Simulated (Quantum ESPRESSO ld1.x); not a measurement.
Results of a calculation; reference values are marked as such.
Q: These are the eigenvalues of the occupied orbitals of an atom or ion with whole-number occupations (hartree). Level of theory: Dirac Kohn-Sham, relativistic LDA (MacDonald-Vosko exchange, VWN5 correlation), spin-unpolarised, spherical densities, point nucleus (ld1.x of Quantum ESPRESSO 7.5).

| orbital | eigenvalue |
|---|---|
| 1s1/2 | -5497.8973 |
| 2s1/2 | -1199.6166 |
| 2p1/2 | -1165.7084 |
| 2p3/2 | -942.0493 |
| 3s1/2 | -426.6813 |
| 3p1/2 | -412.0559 |
| 3p3/2 | -356.9628 |
| 3d3/2 | -336.0894 |
| 3d5/2 | -325.3286 |
| 4s1/2 | -210.2974 |
| 4p1/2 | -203.8261 |

Which element is it, and in what charge state? The configuration may be excited. Open shells, if any, fill j = l - 1/2 first.

A: Z = 101, mendelevium, charge +69: Md69+ in [Ar] 3d10 4s2 4p2. The list shows which subshells hold electrons but not how many an open one holds; the 1s level, -5497.9 hartree, gives Z - s = 104.9 by -(Z - s)^2/2, which with screening and relativity narrows Z to a few neighbours, and the depths of the outer levels then fix element, charge and occupations together.

Cost: the run behind this took 0.68 s of wall time on one thread of Intel Xeon at 2.6 GHz. The host was shared, so the time is rough.
